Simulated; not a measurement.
The numbers below are computed, except where a source is named.
All-electron atom: Db+ in [Rn] 5f14 6d2 7s2 (the NIST ground configuration).

Code: a radial shooting solver on a logarithmic mesh with Libxc functionals. Model: scalar-relativistic Kohn-Sham, LDA (Slater exchange, Perdew-Wang correlation), spin-polarised, spherical densities, finite nucleus; open shells are filled with parallel spins first (spin-orbit coupling, left out, can overturn this in heavy ions); Fermi nuclear charge, rms radius 5.96 fm (estimated from 0.836 A^(1/3) + 0.57 fm).

Energy parts (Ry):
part                        energy
total                  -78858.6729
kinetic                 99211.8319
electron-nucleus      -205533.9734
Hartree                 28632.7390
exchange-correlation    -1169.2705

Orbitals (lengths in bohr, moments of r in powers of bohr; <r^-3> diverges for s and p1/2):
orbital  occ.  eigenvalue (Ry)  <r^-3>   <1/r>
1s up       1        -11871.64       -   159.5
1s down     1        -11871.64       -   159.5
2s up       1        -2343.578       -   37.70
2s down     1        -2343.575       -   37.70
2p up       3        -1837.961   85290   28.72
2p down     3        -1837.959   85290   28.72
3s up       1        -616.4430       -   13.65
3s down     1        -616.4420       -   13.65
3p up       3        -480.0614   21820   11.19
3p down     3        -480.0605   21820   11.19
3d up       5        -385.3144    2102   10.19
3d down     5        -385.3127    2102   10.19
4s up       1        -169.4284       -   5.988
4s down     1        -169.4263       -   5.988
4p up       3        -125.1457    6143   5.036
4p down     3        -125.1436    6143   5.036
4d up       5        -89.06163   552.4   4.530
4d down     5        -89.05923   552.4   4.530
4f up       7        -53.74661   128.8   4.186
4f down     7        -53.74442   128.8   4.186
5s up       1        -41.14123       -   2.809
5s down     1        -41.13668       -   2.809
5p up       3        -26.65736    1666   2.349
5p down     3        -26.65318    1666   2.349
5d up       5        -13.96274   127.9   1.984
5d down     5        -13.95789   127.9   1.985
5f up       7         -2.38827   18.03   1.464
5f down     7         -2.37218   18.14   1.468
6s up       1         -6.84220       -   1.207
6s down     1         -6.81313       -   1.211
6p up       3         -3.39571   267.2  0.9204
6p down     3         -3.34101   271.0  0.9254
6d up       2         -0.83536   8.870  0.5629
6d down     0         -0.76108   8.800  0.5585
7s up       1         -1.03043       -  0.4381
7s down     1         -0.96508       -  0.4297

The highest occupied level is 6d up at -11.366 eV. The density falls to 0.001 e/bohr^3 at r = 4.50 bohr.

Cost: the run behind this took 2.7 s on one thread (processor not recorded).
